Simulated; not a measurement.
Reactions of CH9GeNSi (`N[CH]([SiH3])[GeH3]`).

Computed with an electronic-structure code on PBE0-D4/def2-TZVP structures; ΔE is electronic, products minus reactants. CCSD(T)/CBS is the MP2 limit (def2-TZVPP, def2-QZVPP) plus CCSD(T) − MP2 in def2-TZVPP, frozen cores. This one scheme is used for every species, atoms too. DFT in def2-TZVPP. Open shells (•) are unrestricted, without spin–orbit coupling. Spin–orbit coupling would lower the free atoms: a little for C, Si; clearly for Ge. Bonds to Ge are less sure, by a few kJ/mol each and by 10 to 20 or more in all where they break to atoms, as the def2 sets lack core-valence functions. Scalar relativity is left out up to krypton. Each species was taken in one conformer, which may not be the lowest.

```
                                                                           reaction  r2SCAN-D4 (eV)  CCSD(T)/CBS(def2) (eV)
                              `N[CH]([SiH3])[GeH3]` + CH₃OH → `COC(N)[SiH3]` + GeH₄            0.33                    0.47
                                        `N[CH]([SiH3])[GeH3]` → `C[SiH2][NH][GeH3]`           -1.75                   -1.72
                   `N[CH]([SiH3])[GeH3]` + `OC(O)O` → `OC(O)[O][GeH3]` + `NC[SiH3]`           -0.45                   -0.39
                        `N[CH]([SiH3])[GeH3]` + CH₃NH₂ → `C[NH][GeH3]` + `NC[SiH3]`           -0.13                   -0.10
                          `N[CH]([SiH3])[GeH3]` + BH₃ → `B[CH]([SiH3])[GeH3]` + NH₃           -1.51                   -1.47
                                      `N[CH]([SiH3])[GeH3]` → `[GeH2]` + `NC[SiH3]`            1.72                    1.64
           `N[CH]([SiH3])[GeH3]` + `CC(=N)Cl` → `C/C(Cl)=N\[SiH3]` + `N[CH2][GeH3]`           -0.39                   -0.36
`N[CH]([SiH3])[GeH3]` + `C=NC(F)[SiH2]N` → `C=N[CH](F)[GeH3]` + `N[SiH2]C(N)[SiH3]`            0.21                    0.21
                         `N[CH]([SiH3])[GeH3]` + `CSS` → `CS[S][GeH3]` + `NC[SiH3]`           -0.68                   -0.61
                                 `N[CH]([SiH3])[GeH3]` → C• + Ge• + 9 H• + N• + Si•           41.87                   42.13
```

Largest T1 diagnostic: 0.013, for `C=NC(F)[SiH2]N`.

Wall-clock times of runs on species here (3 to 15 atoms): PBE0-D4/def2-TZVPP single point (22 runs), 0.45 to 8.5 s each on 2 to 4 threads, plus one NVIDIA H100 GPU for 2 of the runs; CCSD(T)/def2-QZVPP single point (5 runs), 4.6 to 87 s each on 2 threads; PBE0-D4/def2-TZVP relaxation (22 runs), 2 to 96 s each on 2 to 4 threads, plus one NVIDIA H100 GPU for 2 of the runs; PBE0-D4/def2-TZVP vibrational analysis (15 runs), 3 s to 2.9 min each on 2 to 4 threads. They ran on various AMD EPYC, Arm Neoverse and Intel Xeon processors (where recorded). Some hosts and some GPUs were shared, so the times are rough. The program was a development build.
